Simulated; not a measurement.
Coupled-cluster diagnostics for the cluster Se₂S⁺.

Geometry of the doublet (PBE0-D4/def2-TZVP):

```xyz
3

S     0.615   -0.516   -0.483
Se    0.818    1.288    0.557
Se   -1.433   -0.772   -0.073
```

Correlated methods freeze 23 core orbitals; core or outer-core shells of Se are correlated, in sets that lack core-valence functions. In CCSD on the charge 1 doublet the largest single amplitude is 0.21, so its Hartree–Fock determinant may place the open shell otherwise than the density functionals do. The geometry of the doublet was relaxed on an unsound state (⟨S²⟩ 1.31, where a pure state has 0.75). Another isomer (doublet) lies 0.46 eV lower at PBE0-D4/def2-TZVP; other spin states weren't run for this one.

(1) Estimate the CCSD(T) correlation energy, the shares of MP2 and (T), T1 and the reference's ⟨S²⟩ for: charge 1, doublet, own geometry in def2-TZVPP; and the rough time on 4 threads of Arm Neoverse V1 on a shared host.

## Answers

(1) 
| state | basis | correlation (eV) | MP2 share (%) | (T) share (%) | T1 | ⟨S²⟩ (pure) | wall time | remarks |
| --- | --- | --- | --- | --- | --- | --- | --- | --- |
| charge 1, doublet, own geometry | def2-TZVPP | -19.072 | 90.7 | 5.1 | 0.042 | 1.71 (0.75) | 30 s | flagged by the program, spin-contaminated (⟨S²⟩ 1.71) |
Customary marks for T1 are 0.02 (closed shells), 0.045 (open shells) and about 0.05 (3d metals). T1 exceeds 0.02 in 1 of 1 rows and 0.045 in 0; the higher it lies, the less the single-reference result can be trusted.
